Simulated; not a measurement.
Results of a calculation; reference values are marked as such.
Sg I, configuration [Hg] 5f14 6p5.5 6d4 7s2 6f0.5 (fractional occupations, a model configuration).

Level of theory: scalar-relativistic Kohn-Sham, MS2 meta-GGA, spin-unpolarised, spherical densities, finite nucleus; meta-GGA in the generalised Kohn-Sham scheme; Fermi nuclear charge, rms radius 5.97 fm (estimated from 0.836 A^(1/3) + 0.57 fm) (a radial shooting solver on a logarithmic mesh with Libxc functionals).

Energy parts (eV):
total: -1100787.28
kinetic: 1394709.04
electron-nucleus: -2877602.50
Hartree: 398739.84
exchange-correlation: -16633.65

Orbitals (lengths in bohr, moments of r in powers of bohr; <r^-3> diverges for s and p1/2; r(90%) holds 90 % of the orbital's charge):
orbital  occ.  eigenvalue (eV)  r(90%)      <r^-3>
1s          2        -165793.3  0.0205           -
2s          2        -32883.38  0.0718           -
2p          6        -25621.73  0.0734       89220
3s          2        -8677.561   0.174           -
3p          6        -6720.383   0.189       22920
3d         10        -5388.159   0.179        2177
4s          2        -2401.669   0.361           -
4p          6        -1766.273   0.402        6480
4d         10        -1257.281   0.425       576.1
4f         14        -764.0620   0.421       134.4
5s          2        -585.2697   0.712           -
5p          6        -378.8020   0.821        1746
5d         10        -199.2060   0.956       134.0
6s          2         -95.2836    1.53           -
6p        5.5         -45.0770    1.96       290.8
5f         14         -34.8828    1.33       19.79
7s          2         -10.0488    4.15           -
6d          4          -7.5354    3.41       9.943
6f        0.5          -0.2668    36.8  0.00008048

The highest occupied level is 6f at -0.267 eV. The electron density at the nucleus is 2.34e+07 e/bohr^3 (large components only).

Time and hardware: the run behind this took 0.46 s of wall time on one thread (processor not recorded).
